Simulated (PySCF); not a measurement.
**How the electrostatic solvation energy scales with the dielectric constant**

System: H2BFOSe (SMILES OB(F)[SeH]), singlet, at a GFN2-xTB geometry. Level: M062X/6-31G* in PySCF. Sums are taken with unrounded values, so a last digit can differ.

IEF-PCM at a fixed geometry gives E(solvent) - E(gas) = -5.38 kcal/mol in acetonitrile (ε = 35.688). Other solvents: methanol (ε = 32.613), chloroform (ε = 4.7113), toluene (ε = 2.3741).

**Question.** Estimate the other solvents by scaling with f(ε) = (ε - 1)/(2ε + 1) (Onsager, for a dipole).

**Answer.** f = 0.4793 for acetonitrile; each estimate is -5.38 × f(ε)/0.4793.
| solvent | f(ε) | estimate (kcal/mol) | IEF-PCM run (kcal/mol) |
|---|---|---|---|
| methanol | 0.4774 | -5.36 | -5.36 |
| chloroform | 0.3561 | -4.00 | -3.91 |
| toluene | 0.2390 | -2.68 | -2.58 |
The scaling leaves out higher multipoles, the cavity's shape and the solute's polarisation. Cavity and dispersion terms are in neither column.
